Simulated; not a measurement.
Exchange energies: the exact (Fock) value of the Kohn-Sham orbitals and density-functional approximations, as 100 (|E| - |E exact|)/|E exact|, negative where the magnitude is too small. Species: F2+ [He] 2s2 2p3; Bi [Hg] 6p3; Ra [Rn] 7s2; Co4+ [Ar] 3d5; Mn2+ [Ar] 3d5. All-electron calculation, non-relativistic Kohn-Sham, PBE, spin-polarised, spherical densities, point nucleus. Program: a radial shooting solver on a logarithmic mesh with Libxc functionals. Every spin shell is full or empty, so the densities are truly spherical. Functionals are evaluated on that one density, not self-consistently.

| functional | F2+ | Bi | Ra | Co4+ | Mn2+ |
|---|---|---|---|---|---|
| exact (hartree) | -9.18532 | -366.134 | -401.304 | -56.6147 | -50.6279 |
| LDA | -10.26 | -3.76 | -3.69 | -6.50 | -6.54 |
| PBE | -0.85 | -0.36 | -0.38 | -0.50 | -0.39 |
| PW91 | -0.47 | +0.03 | 0.00 | -0.07 | +0.05 |
| PW86 | +0.49 | -0.42 | -0.46 | +0.18 | +0.35 |
| SOGGA | -4.49 | -1.80 | -1.78 | -2.95 | -2.91 |
| B86b | -0.12 | -0.02 | -0.05 | +0.04 | +0.16 |
| G96 | -0.10 | +0.45 | +0.43 | +0.23 | +0.32 |
| APBE | +0.48 | +0.22 | +0.19 | +0.45 | +0.59 |
| TPSS | +0.28 | -0.45 | -0.49 | +0.03 | +0.16 |
| revTPSS | -0.17 | -0.92 | -0.93 | -0.70 | -0.57 |
| SCAN | +0.05 | +0.04 | 0.00 | +0.25 | +0.33 |
| r2SCAN | -0.10 | -0.20 | -0.24 | -0.01 | +0.06 |
| MS2 | +0.27 | -0.68 | -0.71 | -0.25 | -0.12 |
| Tao-Mo | +0.14 | -0.85 | -0.87 | -0.50 | -0.35 |
| TASK | -2.59 | -1.80 | -1.80 | -2.64 | -2.69 |

Run times: 5 timed runs behind this needed 0.14 to 0.46 s of wall time each (median 0.22 s), on one thread (processor not recorded).
